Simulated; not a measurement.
Question: The radium ion Ra2+, [Rn]. All-electron calculation, non-relativistic Kohn-Sham, PBE, spin-polarised, spherical densities, point nucleus. Program: a radial shooting solver on a logarithmic mesh with Libxc functionals. Every spin shell is full or empty, so the densities are truly spherical. Functionals are evaluated on that one density, not self-consistently. Rank these orbital-free kinetic functionals by their error against the exact value of the orbitals, and give that value: Thomas-Fermi, TF + vW, TF + vW/9, TF + vW/5, LC94, APBEK, Thakkar, LKT, DePristo-Kress, Ernzerhof.

Answer: Exact: 23092.8 hartree. From best to worst, with 100 (|E| - |E exact|)/|E exact| (equal figures are ties): LC94 +0.04, APBEK +0.06, DePristo-Kress -0.18, Ernzerhof -0.45, TF + vW/9 -0.65, Thakkar -0.79, TF + vW/5 +2.40, Thomas-Fermi -4.46, LKT +15.36, TF + vW +29.82.

The run behind this took 0.29 s on one thread (processor not recorded).
